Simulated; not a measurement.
Values are calculated unless marked as measured or tabulated.
Species: Ca III. Configuration: [Ar].

Level of theory: Dirac Kohn-Sham, PBE, spin-unpolarised, spherical densities, finite nucleus; Fermi nuclear charge, rms radius 3.4776 fm (a radial shooting solver on a logarithmic mesh with Libxc functionals).

Energy parts (hartree):
| part | energy |
|---|---|
| total | -679.66232 |
| kinetic | 685.02696 |
| electron-nucleus | -1604.93602 |
| Hartree | 275.92473 |
| exchange-correlation | -35.67798 |

Orbitals (lengths in bohr, moments of r in powers of bohr; r(max) is where P^2 peaks):
orbital,occ.,eigenvalue (hartree),<1/r>,r(max),<r^2>,<r^4>
1s1/2,2,-145.6886,19.74,0.05028,0.007943,0.0001626
2s1/2,2,-15.79304,4.056,0.3000,0.1571,0.04384
2p1/2,2,-12.95731,3.980,0.2453,0.1317,0.03620
2p3/2,4,-12.82179,3.938,0.2473,0.1336,0.03717
3s1/2,2,-2.28691,1.214,0.9930,1.528,3.780
3p1/2,2,-1.59182,1.091,1.042,1.845,5.917
3p3/2,4,-1.57751,1.083,1.048,1.867,6.056

The highest occupied level is 3p3/2 at -42.926 eV. The density falls to 0.001 e/bohr^3 at r = 2.99 bohr. Summed over all electrons, <r^2> = 15.34 bohr^2, which gives a Langevin (diamagnetic) susceptibility term of -12.2 x 10^-6 cm^3/mol.

Run on one thread of a shared host, so times are rough (Arm Neoverse V2): 0.06 s of CPU time, 0.06 s wall, 14 iterations on 2189 mesh points.
